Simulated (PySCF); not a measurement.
## Finite-field polarisability of C⁻ (carbon, charge -1)

[He] 2s2 2p3, high-spin 4S determinant. All numbers are calculated (PySCF 2.14, the spin-free X2C one-electron Hamiltonian (Gaussian nucleus), in aug-cc-pCVTZ-DK (7s6p4d2f, 59 functions)). Frozen: 1s2. Energy changes in a uniform field (μhartree):

| axis | F (au) | HF | MP2 | CCSD | CCSD(T) |
| --- | --- | --- | --- | --- | --- |
| x | 0.0023 | -97.255 | -107.895 | -110.025 | -113.765 |
| x | 0.0046 | -390.023 | -432.476 | -441.108 | -456.046 |

Question: Derive α along x at CCSD(T) from the two fields.

Answer: With ΔE = −αF²/2 − γF⁴/24, α = −(16 ΔE(F) − ΔE(2F))/(6F²) = 42.98 bohr³.

Question: And the mean polarisability at each level?

Answer: HF 36.74, MP2 40.76, CCSD 41.57, CCSD(T) 42.98 bohr³.

The polarisability of an anion needs two sets of diffuse s and p functions; this basis lacks them, so these values show the method and not the converged property.
